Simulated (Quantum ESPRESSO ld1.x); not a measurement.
The fermium ion Fm64+, 36 electrons, occupied as [Kr]. All-electron calculation, Dirac Kohn-Sham, relativistic LDA (MacDonald-Vosko exchange, VWN5 correlation), spin-unpolarised, spherical densities, point nucleus. Program: ld1.x of Quantum ESPRESSO 7.5.

Normalised radial functions P(r) = r R(r) (large component), r in bohr:

```
   r/bohr * 3p1/2, o 3p3/2, + 3d3/2 (the largest magnitude, 3.1, reaches the edge; | marks zero, & curves that meet)
  0.00164                             & *
 0.001849                             & *
 0.002085                             +o *
  0.00235                             +o *
 0.002629                             +o *
 0.002964                             +o  *
 0.003342                             +o  *
 0.003768                             +o   *
 0.004249                             + o  *
 0.004752                             + o   *
 0.005358                             +  o  *
 0.006041                             +  o   *
 0.006811                             +   o   *
  0.00768                             +   o    *
  0.00859                             +    o    *
 0.009685                             |+    o    *
  0.01092                             |+     o    *
  0.01231                             |+      o    *
  0.01388                             |+        o   *
  0.01553                             | +        o   *
  0.01751                             | +         o   *
  0.01974                             |  +         o  *
  0.02226                             |   +         o *
  0.02509                             |    +         o*
  0.02829                             |     +        *o
  0.03165                             |       +    *  o
  0.03568                             |         +*   o
  0.04023                             |       *   +o
  0.04536                             |   *      o  +
  0.05114                            *|      o        +
   0.0572                       *     |  o               +
  0.06449                 *         o |                    +
  0.07272            *        o       |                      +
  0.08199       *       o             |                        +
  0.09244    *     o                  |                         +
   0.1034  *    o                     |                         +
   0.1166  * o                        |                        +
   0.1314   o*                        |                      +
   0.1482    o  *                     |                   +
   0.1671       o   *                 |                +
   0.1869           o   *             |             +
   0.2107               o   *         |         +
   0.2376                   o   *     |      +
   0.2679                       o *   |   +
    0.302                         o * |  +
   0.3406                           o*|+
   0.3809                            o*+
   0.4295                             &
   0.4842                             &
    0.546                             &
   0.6156                             &
   0.6885                             &
   0.7763                             &
   0.8753                             &
```

3p1/2: eigenvalue -10448.1 eV, 1 radial node at r = 0.0495 bohr, <r> = 0.120 bohr, 90 % of the charge inside 0.181 bohr. 3p3/2: eigenvalue -9040.1 eV, 1 radial node at r = 0.0612 bohr, <r> = 0.139 bohr, 90 % of the charge inside 0.207 bohr. 3d3/2: eigenvalue -8469.4 eV, 0 radial nodes, <r> = 0.119 bohr, 90 % of the charge inside 0.184 bohr.

Cost: the run behind this took 0.73 s of wall time on one thread of Intel Xeon at 2.6 GHz. The host was shared, so the time is rough.
